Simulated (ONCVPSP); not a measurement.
# Md (Z = 101), ONCV: configuration errors across variants

ONCVPSP 4.0.1 input, shortened (lines: element, Z, core and valence counts, functional; n l f; lmax; l rc ep ncon nbas qcut; lloc lpopt rc5 dvloc0; l nproj debl; icmod fcfact rcfact), PBEsol, scalar-relativistic:

```
  Md 101.00   13    4  -116133      upf
    1    0    2.00
    2    0    2.00
    2    1    6.00
    3    0    2.00
    3    1    6.00
    3    2   10.00
    4    0    2.00
    4    1    6.00
    4    2   10.00
    4    3   14.00
    5    0    2.00
    5    1    6.00
    5    2   10.00
    5    3   13.00
    6    0    2.00
    6    1    6.00
    7    0    1.00
    3
    0    2.00    0.00    4    8    7.10
    1    2.55    0.00    4    7    6.40
    2    2.00    0.33    3    7    5.30
    3    1.00    0.00    3    6   12.20
    4    3    1.00   -1.00
    0    2    3.00
    1    1    1.80
    2    2    3.10
    3    1    1.90
    3    5.50    1.45
```

In the d channel the program set the typed energies aside and used 0.050, 3.150 Ha.

All-electron excitation energies from the reference (eV): (1) 5f13 6s2 6p6 7s2 -6.828; (2) 5f13 6s2 6p6 7s0 12.688; (3) 5f12 6s2 6p6 7s0 40.669; (4) 5f12 6s2 6p6 7s2 4.950.

2 further variants failed, have other tests or another functional or relativity, and are left out.

A true bound ghost makes a file unfit for plane-wave use even where its test errors are small: the radial tests pick states by their node count and pass the ghost by.

Errors AE − PS in meV (a dash: test not solved or not reliable):

```csv
change,(1),(2),(3),(4),bound ghosts,GHOST(+) flags above zero
base,+5.1,-9.3,-13,+16,"s, p",d
p: rc 1.7,+5.3,-9.1,-23,+18,"s, p",d
s: qcut 6.7,+5.2,-9.3,-14,+19,"s, p",d
"p: ncon 5, nbas 8",+5.2,-9.3,-17,+17,"s, p",d
"core correction Teter function, fcfact 5.5, rcfact 1.2",+5.2,-9.1,-11,+19,"s, p",d
"core correction polynomial model core, fcfact 0.55",+5.2,-9.2,-13,+16,"s, p",d
"core correction Teter function, fcfact 3.2, rcfact 1.45",+5.2,-9.2,-11,+18,"s, p",d
```

Give the same row for: local potential polynomial inside 1.00 bohr (lpopt 3, dvloc0 6.5 Ha).

+5.2, -9.2, +212, +210; bound ghosts: s, p; GHOST(+) flags above zero: d.

Timing: 8 timed runs behind this needed 5.7 to 7.1 s of wall time each (median 6.2 s), on one thread (processor not recorded).
